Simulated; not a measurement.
The numbers below are computed, except where a source is named.
Isoelectronic series with 81 electrons, each ion in its NIST ground configuration. Level of theory: scalar-relativistic Kohn-Sham, PBE, spin-polarised, spherical densities, finite nucleus; open shells are filled with parallel spins first (spin-orbit coupling, left out, can overturn this in heavy ions); Fermi nuclear charge, rms radius of each element as measured or else 0.836 A^(1/3) + 0.57 fm (a radial shooting solver on a logarithmic mesh with Libxc functionals). Total energies (hartree) and orbital eigenvalues (eV) (* marks an orbital that is empty in some or all of the ions):

| ion | configuration | E (hartree) | 6p down* | 6p up | 6s down | 6s up | 5d down |
|---|---|---|---|---|---|---|---|
| Tl | [Hg] 6p1 | -20240.6987 | -1.9775 | -2.6154 | -9.2408 | -9.7320 | -15.3940 |
| Pb+ | [Hg] 6p1 | -20875.8248 | -9.4310 | -10.1970 | -18.8608 | -19.5051 | -28.7638 |
| Bi2+ | [Hg] 6p1 | -21523.4262 | -18.7302 | -19.5937 | -30.2866 | -31.0354 | -44.4375 |
| Po3+ | [Hg] 6p1 | -22183.5500 | -29.4816 | -30.4267 | -43.1707 | -44.0040 | -61.9879 |
| At4+ | [Hg] 6p1 | -22856.4941 | -41.5136 | -42.5304 | -57.3683 | -58.2747 | -81.2188 |
| Rn5+ | [Hg] 6p1 | -23541.8306 | -54.7265 | -55.8083 | -72.7935 | -73.7655 | -102.0119 |
| Fr6+ | [Hg] 6p1 | -24240.4533 | -69.0538 | -70.1957 | -89.3954 | -90.4277 | -124.2848 |
| Ra7+ | [Hg] 6p1 | -24952.1051 | -84.4485 | -85.6470 | -107.1353 | -108.2238 | -147.9792 |
| Ac8+ | [Hg] 6p1 | -25677.2494 | -100.8755 | -102.1276 | -125.9885 | -127.1301 | -173.0501 |
| Th9+ | [Hg] 6p1 | -26415.2386 | -118.3084 | -119.6119 | -145.9316 | -147.1237 | -199.4639 |
| Pa10+ | [Hg] 6p1 | -27167.5315 | -136.7249 | -138.0780 | -166.9593 | -168.1998 | -227.1909 |
| U11+ | [Hg] 6p1 | -27932.5908 | -156.1095 | -157.5107 | -189.0506 | -190.3376 | -256.2114 |
| Np12+ | [Hg] 6p1 | -28712.7753 | -176.4468 | -177.8947 | -212.2156 | -213.5475 | -286.5030 |

Run times: 13 timed runs behind this took 0.45 to 0.55 s of wall time each (median 0.46 s), on one thread (processor not recorded).
